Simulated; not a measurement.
Problem. Neutral roentgenium, 111 electrons, occupied as [Hg] 5f14 6p5 6d10 7s1 7p1 (a chosen configuration; the ground configuration is not known). All-electron calculation, Dirac Kohn-Sham, B86b exchange with PBE correlation, spin-unpolarised, spherical densities, point nucleus; open shells fill j = l - 1/2 first. Program: a radial shooting solver on a logarithmic mesh with Libxc functionals. Some entries of the table are withheld. Estimate them.

| orbital | occ. | eigenvalue (eV) | <r^2> (bohr^2) | r(max) (bohr) |
|---|---|---|---|---|
| 1s1/2 | 2 | (1) | 0.0001432 | 0.005325 |
| 2s1/2 | 2 | -38071.11 | 0.002042 | 0.03499 |
| 2p1/2 | 2 | -36850.40 | 0.001331 | 0.02306 |
| 2p3/2 | 4 | -26492.49 | 0.002485 | 0.03495 |
| 3s1/2 | 2 | -10161.07 | 0.01353 | 0.1009 |
| 3p1/2 | 2 | -9623.165 | 0.01190 | 0.09212 |
| 3p3/2 | 4 | -7122.859 | 0.01791 | 0.1152 |
| 3d3/2 | 4 | -6370.095 | 0.01311 | 0.08714 |
| 3d5/2 | 6 | -5940.884 | 0.01463 | 0.09277 |
| 4s1/2 | 2 | -2882.805 | 0.06101 | 0.2236 |
| 4p1/2 | 2 | -2631.412 | 0.05957 | 0.2186 |
| 4p3/2 | 4 | -1922.056 | 0.08385 | 0.2609 |
| 4d3/2 | 4 | -1557.209 | 0.07973 | 0.2469 |
| 4d5/2 | 6 | -1442.335 | 0.08663 | 0.2578 |
| 4f5/2 | 6 | -963.2591 | 0.07449 | 0.2111 |
| 4f7/2 | 8 | -929.6130 | 0.07753 | 0.2156 |
| 5s1/2 | 2 | -738.6002 | 0.2373 | 0.4465 |
| 5p1/2 | 2 | -629.3431 | 0.2480 | (2) |
| 5p3/2 | 4 | -428.2594 | 0.3461 | (3) |
| 5d3/2 | 4 | -276.5569 | 0.3929 | 0.5509 |
| 5d5/2 | 6 | -248.1340 | 0.4279 | 0.5735 |
| 6s1/2 | 2 | -130.9527 | 1.000 | 0.8896 |
| 6p1/2 | 2 | -92.8025 | 1.160 | 0.9388 |
| 5f5/2 | 6 | -70.3702 | 0.6070 | 0.6211 |
| 5f7/2 | 8 | -64.5336 | 0.6372 | 0.6338 |
| 6p3/2 | 3 | -52.0111 | 1.769 | 1.135 |
| 6d3/2 | 4 | -11.0641 | 3.325 | 1.377 |
| 7s1/2 | 1 | -10.2182 | 6.860 | 2.095 |
| 6d5/2 | 6 | -8.0645 | 3.970 | 1.464 |
| 7p1/2 | 1 | -3.4082 | 12.53 | 2.559 |
| 7p3/2 | 0 | -1.0860 | 29.94 | 3.686 |

Solution. 
(1) 1s1/2 eigenvalue (eV): -188181.0
(2) 5p1/2 r(max) (bohr): 0.4522
(3) 5p3/2 r(max) (bohr): 0.5321

Cost: the calculation behind this took 0.32 s on one thread (processor not recorded).
